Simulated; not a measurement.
A nudged elastic band was laid between two geometries of ClGaH2O + H4Si (10 atoms, charge 0, multiplicity 1).

Theory: RKS PBE0-D4/def2-SVP.

| Property | Result |
| --- | --- |
| movable images | 7 |
| climbing image | yes |
| spring | 5.0 eV/Å² |
| optimiser | quadratic models (default) |
| start path | through a guess of the saddle point |
| force threshold | 0.05 eV/Å |
| iteration limit | 60 |
| end points | relaxed |

Image 0:

```xyz
10
Properties=species:S:1:pos:R:3
Ga 0.135 -0.352 0.324
O -0.460 -1.046 1.848
H -1.405 -0.931 1.991
H 1.574 -0.591 -0.188
Cl -1.409 0.530 -0.924
Si 0.112 2.970 1.076
H 0.887 3.840 2.007
H 0.180 3.489 -0.316
H -1.290 2.814 1.548
H 0.782 1.615 1.109
```

Image 8:

```xyz
10
Properties=species:S:1:pos:R:3
Ga 0.184 0.597 0.004
O 0.025 -0.375 1.919
H -0.844 -0.791 1.769
H 1.346 -0.214 -0.657
Cl -1.819 -0.275 -0.433
Si 0.087 2.910 0.665
H 0.751 3.074 2.004
H 0.791 3.819 -0.292
H -1.327 3.379 0.816
H -0.087 0.214 2.678
```

What changes between the two ends?

Bonds broken: Si6–H10. Bonds formed: Ga1–Si6, O2–H10. ClGaH2O + H4Si becomes ClGaH6OSi.

Give the energies along the band, and the barrier.

It converged. The highest image is number 5 of 0 to 8, 1.22 eV above the first end and 1.55 eV above the last; the last end lies 0.32 eV below the first. A vibrational analysis at the climbing image gives one clearly imaginary mode, 1308i cm⁻¹: a first-order saddle point. The orbitals stay closed-shell, which can raise the energy where a bond breaks towards radicals; this wasn't checked here.

```csv
image,path coordinate (Å),energy (eV),Si6–H10 (Å),Ga1–Si6 (Å),O2–H10 (Å)
0,0.00,0.00,1.51,3.41,3.03
1,0.63,0.00,1.51,3.41,2.99
2,1.25,0.01,1.51,3.36,2.85
3,1.88,0.05,1.50,3.29,2.53
4,2.50,0.33,1.52,3.03,2.03
5,3.13,1.22,1.82,2.69,1.34
6,3.90,0.12,2.47,2.45,0.98
7,4.66,-0.30,3.09,2.41,0.97
8,5.43,-0.32,3.37,2.41,0.97
```

What is the geometry of the highest image?


```xyz
10
Properties=species:S:1:pos:R:3:forces:R:3
Ga 0.202 0.189 0.099 -0.01 -0.03 0.03
O -0.098 -0.339 1.928 0.03 0.02 -0.03
H -0.965 -0.723 2.123 -0.02 0.02 -0.03
H 1.610 -0.072 -0.494 -0.01 0.01 0.00
Cl -1.643 0.017 -1.013 0.02 0.00 0.01
Si 0.016 2.681 1.083 -0.05 -0.04 0.00
H 0.947 3.303 2.069 0.04 0.01 0.03
H 0.530 3.025 -0.286 0.00 0.00 -0.02
H -1.352 3.263 1.212 -0.01 0.01 0.01
H -0.140 0.993 1.752 0.00 0.00 0.01
```

What are the harmonic wavenumbers there?

1308i, 67, 92, 150, 189, 312, 362, 387, 414, 461, 550, 572, 582, 726, 862, 912, 926, 1104, 1494, 2051, 2192, 2237, 2251, 3846 cm⁻¹.

The run took 100 s on 4 threads of Intel(R) Xeon(R) 6975P-C (Granite Rapids), on a shared host, peak memory 0.32 GiB.
